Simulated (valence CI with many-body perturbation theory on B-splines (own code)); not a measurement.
**Ra23+: key properties**

Level of theory: relativistic CI+MBPT: five valence electrons over a frozen Dirac-Fock core [Kr] 4d10 4f14, radial functions for each j: 9 s, 9 p, 8 d, 6 f, 3 g, 1 h, with the one-electron correlation potential Σ1, the two-electron term Σ2, the three-electron term Σ3, Breit, model QED; selected CI, second order for the rest (own B-spline code, finite nucleus).

No measured spectrum was set against this ion. As an estimate, levels hold to about 250 cm⁻¹ or 0.2 % of their energy and the worst to 1 %, as in measured heavy ions of charge 2 to 7; those with d or f electrons hold less well. The list stops below the first excitations out of the core.

Levels are named by their leading jj configuration (3d3/2^4 stands for four electrons in 3d with j = 3/2), which in mixed levels can hold well under half, so a name can repeat and another be missing.

Rates and lifetimes use the calculated energies. Strong lines usually hold to 10 to 20 %, long lifetimes can be off by a factor of two.

(1) What is the ground level?

(2) Among levels below 885650 cm⁻¹, which E1 lines absorb most strongly from the ground level?

(3) Where does the other parity begin?

(4) What are the static dipole polarisabilities of the lowest levels?

(5) Name the longest-lived excited levels whose lifetime is computed, and their main decay.

Results:

(1) (5s^2 5p1/2^2 5p3/2) J=3/2, composition 46 % 5s2 5p3 2P° + 27 % 5s2 5p3 4S° + 26 % 5s2 5p3 2D°, g = 1.369.

(2) to (5s 5p1/2^2 5p3/2^2) J=5/2 at 11.59 nm, f = 0.551; to (5s^2 5p1/2^2 5d5/2) J=5/2 at 12.41 nm, f = 0.0864; to (5s^2 5p1/2^2 5d3/2) J=3/2 at 13.68 nm, f = 0.0222.

(3) At (5s^2 5p1/2^2 5d3/2) J=3/2, 730780 cm⁻¹.

(4) (5s^2 5p1/2^2 5p3/2) J=3/2 0.224 (tensor 0.0083) bohr³, of which the core gives 0.0431.

(5) (5s^2 5p1/2 5p3/2^2) J=5/2 at 395390 cm⁻¹ lives 3.87 μs, mostly by M1 to (5s^2 5p1/2^2 5p3/2) J=3/2; (5s^2 5p1/2 5p3/2^2) J=1/2 at 426140 cm⁻¹ lives 1.40 μs, mostly by M1 to (5s^2 5p1/2^2 5p3/2) J=3/2; (5s^2 5p1/2 5p3/2^2) J=3/2 at 371140 cm⁻¹ lives 1.02 μs, mostly by M1 to (5s^2 5p1/2^2 5p3/2) J=3/2.

Time and hardware: the run behind this took 1.9 min (wall time) on one thread of Arm Neoverse V2. The host was shared with other jobs.
